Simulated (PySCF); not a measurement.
**Spinor energies of Ds⁸⁶⁺ (darmstadtium, charge +86)**

Start: [Ar] 3d6; 3d3/2 filled at m_j = -3/2, -1/2, +1/2, +3/2; 3d5/2 filled at m_j = +3/2, +5/2. Calculated with PySCF 2.14 in an uncontracted even-tempered set (14 s from 38 bohr⁻², ratio 2.8; 13 p from 50 bohr⁻², ratio 2.8; 8 d from 50 bohr⁻², ratio 2.8; 3 f from 160 bohr⁻², ratio 3): generalised Hartree-Fock with the X2C-1e Hamiltonian and a Gaussian nucleus; one run each with spin-orbit coupling (SO) switched off, then screened by Boettger's factors.

```
spinor shell  electrons  ε, spin-free (eV)  ε, screened SO (eV)  weight of nominal j (screened SO)  rms radius, screened SO (bohr)
       1s1/2          2          -190576.5            -190300.0                              1.000                          0.0112
       2s1/2          2           -44401.2             -44306.3                              1.000                          0.0458
       2p1/2          2           -35714.2             -43302.7                              1.000                          0.0374
       2p3/2          4           -35714.2             -33451.4                              1.000                          0.0494
       3s1/2          2           -16653.1             -16624.4                              1.000                           0.116
       3p1/2          2           -14225.9             -16209.6                              1.000                           0.108
       3p3/2          4           -14225.9             -13603.3                              1.000                           0.131
       3d3/2          4           -12809.1             -13068.6                              1.000                           0.110
       3d5/2          2           -12809.1             -12603.9                              1.000                           0.115
```

```
   quantity     spin-free   screened SO
E (hartree)  -35745.18901  -36073.25755
        M_J             4             4
       ⟨J²⟩        20.000        20.001
       ⟨L²⟩         6.000        14.457
       ⟨S²⟩         6.000         2.901
```

Each row is a mean over spinors that exchange with the open shell spreads, by up to 59.933 eV (3p3/2).

Breit and QED terms are absent; they matter most for the inner s and p1/2 levels.

Densities and radii are taken from the X2C orbitals without a picture-change correction, which distorts them close to the nucleus.

Without spin-orbit coupling the j labels of p, d and f shells carry no meaning; the spin-free column gives the mean over the occupied spinors of each nl shell.

Run times: of two timed runs behind this, the shorter needed 13 s of wall time and the longer 20 s, on one thread of AMD EPYC 7R43. The hosts were shared with other jobs, which can slow a run. Work shared with other runs, such as the integrals, isn't counted.
